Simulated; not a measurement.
A set of 12 reactions (ligand exchange), with CCSD(T)/CBS values in kJ/mol:

```csv
reaction,ΔE
`B[SiH2]CC` + `B1N[SiH2]1` → `BN1B[SiH2]1` + `CC[SiH3]`,-114.1
`C=C[SiH2]S[SiH3]` + `S[SiH](Cl)Cl` → `C=C[SiH2]S[SiH](Cl)Cl` + `[SiH3]S`,-2.8
`O[Si](O)([SiH3])Cl` + HBr → `O[Si]([SiH3])(Cl)Br` + H₂O,5.6
`[F][Ga]([Cl])[SeH]` + `CC(C)(C)O` → `CC(C)(C)[O][Ga]([F])[Cl]` + H₂Se,47.8
`O[CH](F)[SnH3]` + `C[SiH2]N` → `C[SiH2][NH][SnH3]` + `OCF`,-55.5
`N#CCB(N)O` + NH₃ → `NB(N)O` + `CC#N`,-60.8
`[SiH3][Se][GaH2]` + `C[CH2][InH][OH]` → `C[CH2][InH][O][SiH3]` + `[GaH2][SeH]`,-48.2
`OBCB[SiH3]` + `OCS` → `OBSCO` + `CB[SiH3]`,-63.2
`OC(O)([SiH3])[SiH3]` + `[NH2][Sc]([OH])[Cl]` → `[NH2][Sc]([Cl])[O][SiH3]` + `OC(O)[SiH3]`,-144.8
`CC[SiH2][GaH2]` + NH₃ → `N[SiH2][GaH2]` + `CC`,-45.6
`[SiH3][CH2][ZnH]` + `[OH][Ge]([F])([F])[F]` → `[F][Ge]([F])([F])[O][SiH3]` + `[CH3][ZnH]`,-88.2
`C[CH2][AlH][CH]=N` + NH₃ → `N=[CH][AlH][NH2]` + `CC`,-116.5
```

Isolated molecules relaxed with PBE0-D4/def2-TZVP; ΔE leaves out vibrations. CCSD(T)/CBS adds triple-zeta CCSD(T) − MP2 to the extrapolated MP2 energy (def2 sets, frozen cores). This one scheme is used for every species. Functionals use def2-TZVPP. B3LYP here is the variant with VWN-RPA as its local correlation; programs differ in this. def2 core potentials past Kr. For Br, Ga, Ge, In, Sc, Se, Sn outer-core shells are correlated without core-valence functions, which leaves a few kJ/mol of doubt a bond. Scalar relativity is left out up to krypton. One conformer a species, not always the lowest.

(1) Give the mean, mean absolute and largest difference (level minus CCSD(T)/CBS, kJ/mol) for: PBE-D4, r2SCAN-D4, B3LYP-D4, ωB97X-V, ωB97M-V, B2PLYP, PBE, r2SCAN, B3LYP, MP2/def2-TZVPP, CCSD(T)/def2-TZVPP, MP2/def2-QZVPP, SCS-MP2/def2-QZVPP, CCSD/CBS(def2). (An estimate is asked.)

The largest T1 diagnostic in the set is 0.015, for `[NH2][Sc]([OH])[Cl]` (customary mark 0.02).

CCSD(T)/CBS is a level of theory with its own doubt, and the functionals carry their triple-zeta basis error, so these figures describe this set and don't rank the functionals.

## Answers

(1) The calculation gave: 
| level | mean | mean absolute | largest |
| --- | --- | --- | --- |
| PBE-D4 | 7.4 | 8.8 | 20.9 |
| r2SCAN-D4 | 1.5 | 3.3 | 10.6 |
| B3LYP-D4 | -1.2 | 3.9 | 7.1 |
| ωB97X-V | 0.5 | 2.4 | 6.9 |
| ωB97M-V | 1.2 | 2.8 | 7.5 |
| B2PLYP | -2.0 | 5.0 | 9.4 |
| PBE | 7.7 | 8.4 | 21.7 |
| r2SCAN | 1.6 | 4.1 | 11.8 |
| B3LYP | -0.7 | 7.1 | 13.7 |
| MP2/def2-TZVPP | -2.0 | 2.4 | -8.9 |
| CCSD(T)/def2-TZVPP | -0.3 | 2.1 | 8.4 |
| MP2/def2-QZVPP | -2.1 | 2.3 | -8.5 |
| SCS-MP2/def2-QZVPP | -3.9 | 4.4 | -8.5 |
| CCSD/CBS(def2) | -1.2 | 2.4 | -5.4 |

Wall times of runs on species here (2 to 17 atoms): PBE-D4/def2-TZVPP single point (45 runs), 0.25 to 12 s each on 2 to 4 threads, plus one NVIDIA H100 GPU for 3 of the runs; wB97X-V/def2-TZVPP single point (45 runs), 0.5 to 22 s each on 2 to 4 threads, plus one NVIDIA H100 GPU for 3 of the runs; CCSD(T)/def2-QZVPP single point (6 runs), 1.4 s to 4.8 min each on 2 to 4 threads; PBE0-D4/def2-TZVP vibrational analysis (39 runs), 0.8 s to 4.7 min each on 2 to 4 threads, plus one NVIDIA H100 GPU for one of the runs. They ran on various AMD EPYC, Arm Neoverse and Intel Xeon processors (where recorded). Some hosts and some GPUs were shared, and the program was a development build.
